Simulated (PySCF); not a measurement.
Precursor series Hf N(CH3)2-H. Gas-phase values, no solvent. One relaxed conformer stands for each flexible species; it need not be the lowest.

Level of theory: PySCF 2.14.0 with TPSSh-D3(BJ)/def2-TZVP // r2SCAN-D4/def2-SVP. All candidates: neutral, multiplicity 1. 

```yaml
LUMO: -0.02 eV
HOMO: -5.09 eV
HOMO–LUMO gap: 5.07 eV
```

**Question.** Identify which member has these values.
A) [Hf(N(CH3)2)2(H)2]
B) [Hf(N(CH3)2)4]
C) [Hf(H)4]
D) [Hf(N(CH3)2)(H)3]

**Answer.** B, [Hf(N(CH3)2)4]. The others give [Hf(N(CH3)2)(H)3]: -1.78 eV, -6.38 eV, 4.60 eV; [Hf(N(CH3)2)2(H)2]: -1.02 eV, -5.91 eV, 4.89 eV; [Hf(H)4]: -2.47 eV, -7.89 eV, 5.42 eV
